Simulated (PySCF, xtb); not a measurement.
Ga(H)2(OH)(SH2) (GaH5OS), SMILES S.[GaH2][OH] (of its parts, which are bonded in the computed structure), neutral, multiplicity 1.

GFN2-xTB (xtb 6.7.1) at its own geometry gives an orbital gap of 4.52 eV and a dipole moment of 2.90 D.

Geometry optimised at B3LYP-D3(BJ)/def2-SVP.

Question: What does B3LYP/def2-TZVPD (PySCF) give? (An estimate is asked for; the answer gives what the named calculation found.)

Answer: gap 6.89 eV (levels -7.69 and -0.79 eV), dipole 1.62 D.
